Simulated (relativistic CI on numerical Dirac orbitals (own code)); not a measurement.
No XLVII: q coefficients and field-shift factors

These numbers are calculated, not measured: Dirac-Coulomb-Breit CI, orbitals from a KLI potential per configuration, derivatives by finite differences, unscaled Slater integrals, QED left out (own radial code, finite nucleus).

Configuration list (outside the closed core [Ar] 3d10): 4s²4p⁶4d¹⁰4f¹⁰, 4s²4p⁶4d⁹4f¹¹, 4s²4p⁵4d¹⁰4f¹¹, 4s4p⁶4d¹⁰4f¹¹, 4p⁶4d¹⁰4f¹², 4p⁶4d¹⁰4f¹⁰5s². Levels of other configurations are missing.

With x = (α/α₀)² − 1 an excitation energy changes as ω = ω₀ + qx; K = 2q/ω₀ is the relative enhancement. Terms are leading LS components, so labels can repeat. The field-shift factor is F = δν/δ⟨r²⟩ for the transition from the lowest level.

Lowest level 4s²4p⁶4d¹⁰4f¹⁰ ⁵I8.

| Level | ω₀ (cm⁻¹) | q (cm⁻¹) | F (GHz/fm²) |
| --- | --- | --- | --- |
| 4s²4p⁶4d¹⁰4f¹⁰ ³G5 | 58938 | 1286 | 2.37 |
| 4s²4p⁶4d¹⁰4f¹⁰ ³D2 | 68273 | -253.7 | 2.36 |
| 4s²4p⁶4d¹⁰4f¹⁰ ³H6 | 98039 | 16140 | 6.28 |
| 4s²4p⁶4d¹⁰4f¹⁰ ³F4 | 113385 | 12550 | 6.24 |
| 4s²4p⁶4d¹⁰4f¹⁰ ³F4 | 120698 | 8577 | 5.97 |
| 4s²4p⁶4d¹⁰4f¹⁰ ¹D2 | 165991 | 25910 | 10.4 |
| 4s²4p⁶4d¹⁰4f¹⁰ ⁵I7 | 170265 | 173300 | 34.6 |
| 4s²4p⁶4d¹⁰4f¹⁰ ⁵I8 | 202482 | 162400 | 34.3 |
| 4s²4p⁶4d¹⁰4f¹⁰ ⁵F5 | 224961 | 178500 | 37.4 |
| 4s²4p⁶4d¹⁰4f¹⁰ ³G4 | 228641 | 173200 | 36.7 |
| 4s²4p⁶4d¹⁰4f¹⁰ ⁵G6 | 232908 | 176400 | 37.6 |
| 4s²4p⁶4d¹⁰4f¹⁰ ³L9 | 238694 | 161900 | 35.9 |
| 4s²4p⁶4d¹⁰4f¹⁰ ⁵F3 | 239747 | 174800 | 37.3 |

At this charge energies of transitions that change n are usually good to better than 1 %, and those within a shell (Δn = 0) to a few per cent.

(1) Which transition from the lowest level has the largest |K|?

Results:

(1) 4s²4p⁶4d¹⁰4f¹⁰ ⁵I7 at 170265 cm⁻¹, K = 2.04.
